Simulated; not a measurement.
Species: the hafnium ion Hf4+. Configuration: [Xe] 4f14. Method: scalar-relativistic Kohn-Sham, PBE, spin-unpolarised, spherical densities, point nucleus; computed with a radial shooting solver on a logarithmic mesh with Libxc functionals.

Unscreened Slater integrals over Kohn-Sham orbitals (cm^-1).

integral,value
"F0(4f,4f)",304440
"F2(4f,4f)",144560
"F4(4f,4f)",90664
"F6(4f,4f)",65216
"F0(4f,5p)",183420
"F2(4f,5p)",60450
"G2(4f,5p)",29208
"G4(4f,5p)",22970
"F0(4f,5s)",206470
"G3(4f,5s)",35442
"F0(4f,4d)",332430
"F2(4f,4d)",159620
"F4(4f,4d)",101920
"G1(4f,4d)",186310
"G3(4f,4d)",117670
"G5(4f,4d)",83370
"F0(5p,5p)",151450
"F2(5p,5p)",81973
"F0(5p,5s)",161890
"G1(5p,5s)",108210
"F0(5p,4d)",189710
"F2(5p,4d)",52156
"G1(5p,4d)",14176
"G3(5p,4d)",13872
"F0(5s,5s)",175600
"F0(5s,4d)",215370
"G2(5s,4d)",22113
"F0(4d,4d)",369250
"F2(4d,4d)",187460
"F4(4d,4d)",125450

Timing: the calculation behind this took 0.15 s on one thread of Intel Xeon Platinum 8375C. The host was shared, so the time is rough.
